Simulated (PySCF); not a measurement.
H₉PSi₃, charge +1, doublet, at a GFN2-xTB geometry (a state made from the parent by changing its charge; the spin is typed, not shown lowest).

PySCF was given this input:
```python
from pyscf import gto, scf, dft

mol = gto.Mole()
mol.atom = '''
    Si   -0.762692    1.812644   -1.177528
    P     0.004714   -0.004974   -0.012937
    Si    2.253683   -0.347574    0.260665
    Si   -1.493826   -1.461282    0.925951
    H     0.466367    2.484487   -1.587333
    H    -1.564211    2.529736   -0.189294
    H    -1.534004    1.213400   -2.263577
    H     2.843568    0.481957   -0.785332
    H     2.395987   -1.788121    0.069580
    H     2.500460    0.112651    1.625155
    H    -0.719856   -2.691072    1.063207
    H    -2.574548   -1.505522   -0.054531
    H    -1.844775   -0.815942    2.188936
'''
mol.basis = 'def2-sv(p)'
mol.charge = 1
mol.spin = 1
mol.verbose = 5
mol.build()

mf = dft.UKS(mol)
mf.xc = 'pbe0'
mf.kernel()
mf.analyze()
```

Task: What is the computed total energy (PBE0/def2-SV(P) (PySCF))?

Result: -1214.0457 Eh

Task: Estimate the nuclear repulsion energy that PBE0/def2-SV(P) returns for this input.

Result: 328.5919 Eh

Task: Estimate the <S^2> that PBE0/def2-SV(P) returns for this input.

Result: 0.756

Task: Estimate the HOMO energy that PBE0/def2-SV(P) returns for this input.

Result: -12.34 eV

Task: What is the computed number of basis functions (PBE0/def2-SV(P))?

Result: 90

These values belong to the state on which the SCF converged, which isn't shown to be the lowest.
